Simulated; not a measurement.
## Molecular dynamics of Al

input.yaml

```yaml
accuracy: low
crystal:
  lattice:
    - [5.727565, 0.0, 0.0]
    - [2.863782, 4.960217, 0.0]
    - [0.0, 0.0, 15.676537]
  atoms:
    - { symbol: Al, position: [0.1666667, 0.1666667, 0.0637896] }
    - { symbol: Al, position: [0.6666667, 0.1666667, 0.0637896] }
    - { symbol: Al, position: [0.1666667, 0.6666667, 0.0637896] }
    - { symbol: Al, position: [0.6666667, 0.6666667, 0.0637896] }
    - { symbol: Al, position: [-0.16695751, 0.33439523, 0.21061704] }
    - { symbol: Al, position: [0.33431367, 0.33164556, 0.2106743] }
    - { symbol: Al, position: [-0.16923783, 0.83541913, 0.21080719] }
    - { symbol: Al, position: [0.33407309, 0.8353283, 0.21084114] }
    - { symbol: Al, position: [0.00435879, -0.00917977, 0.35612073] }
    - { symbol: Al, position: [0.4993987, 0.00014337, 0.36434364] }
    - { symbol: Al, position: [0.00539126, 0.50658623, 0.35553449] }
    - { symbol: Al, position: [0.48883878, 0.50581, 0.35573549] }
    - { symbol: Al, position: [0.83611902, 0.33456159, 0.49672585] }
basis:
  ecutwfc: 420.0
kpoints:
  mp_grid: { grid: [3, 3, 1] }
hamiltonian:
  xc: pbe
  dispersion: d3bj
  pseudopotentials: { kind: paw, paw: { folder: soft_1 } }
scf:
  occupations: { method: fermi_dirac, width: 0.15 }
  lower_state_search: "off"
md:
  timestep: 3.0
  n_steps: 160
  ensemble: nve
  temperature: 1000.0
  initial_velocities: maxwell_boltzmann
  seed: 458309
  constraints: [{ sites: [0, 1, 2, 3] }]
```

Command:

```bash
$ dft run input.yaml --threads 1 --pin off --max-ram 3072MiB --backend cpu --events-out ev --progress --plain --runs-dir out
```

It starts from a partly relaxed structure (largest force component 0.06 eV/Å).

Output, in part (warnings, step lines):

```
WARN: dispersion: an atom stands within reach of a switch of its C6 between two reference coordination numbers of its element: through that C6 alone, e_disp changes by 0.025 eV or more while the distances to its neighbours run over a stretch of 0.05 Å that contains this geometry (sites counted from …
md step     0: t =     0.00 fs  T =  1000.0 K  F+E_penalty+E_count = -6987.57704440 eV  E_kin = 1.163340 eV  conserved = -6986.41370441 eV  (9 SCF iters)
[... lines left out ...]
```

The steps, from the saved trajectory:

```
time (fs)  T (K)  potential energy less start (eV)  conserved less start (meV/atom)
        0   1000                             0.000                             0.00
       15    562                             0.512                             0.21
       30    210                             0.924                             0.40
       45    522                             0.558                             0.11
       60    525                             0.554                             0.16
       75    317                             0.799                             0.34
       90    517                             0.565                             0.23
      105    788                             0.248                             0.11
      120    600                             0.467                             0.16
      135    274                             0.849                             0.38
      150    460                             0.631                             0.16
      165    537                             0.541                             0.18
      180    431                             0.666                             0.27
      195    488                             0.599                             0.26
      210    650                             0.409                             0.15
      225    576                             0.496                             0.22
      240    426                             0.671                             0.26
      255    443                             0.652                             0.26
      270    596                             0.472                             0.18
      285    582                             0.489                             0.19
      300    428                             0.669                             0.28
      315    445                             0.648                             0.21
      330    488                             0.599                             0.24
      345    561                             0.514                             0.23
      360    613                             0.453                             0.19
      375    527                             0.554                             0.24
      390    468                             0.622                             0.26
      405    496                             0.589                             0.20
      420    410                             0.689                             0.20
      435    293                             0.827                             0.34
      450    561                             0.513                             0.20
      465    769                             0.271                             0.13
      480    613                             0.453                             0.23
```

All steps were run. The conserved energy stayed within 0.46 meV per atom of its start (net change 0.23 meV per atom), so the integration is sound. Over the second half the temperature averaged 0.51 of the 1000 K drawn at the start: a run that starts near a minimum puts about half its kinetic energy into the potential. A run of 0.48 ps of so small a system gives no equilibrium averages. Limits of this set-up: coarse k mesh, thin slab, slab without dipole correction, low accuracy level.

Mean squared displacements from the first frame to the last: Al 0.03 Å².

Last frame:

```xyz
13
Lattice="5.7276 0.0000 0.0000 2.8638 4.9602 0.0000 0.0000 0.0000 15.6765" Properties=species:S:1:pos:R:3
Al 1.432 0.827 1.000
Al 4.296 0.827 1.000
Al 2.864 3.307 1.000
Al 5.728 3.307 1.000
Al 0.025 1.704 3.414
Al 2.896 1.740 3.366
Al 1.374 4.063 3.360
Al 4.410 4.150 3.232
Al 0.087 0.155 5.802
Al 2.890 0.043 5.761
Al 1.507 2.625 5.567
Al 4.056 2.350 5.705
Al 5.799 1.994 7.875
```

Run time: 11 min on 1 thread of Arm Neoverse V2 (shared host), peak memory 0.51 GiB.
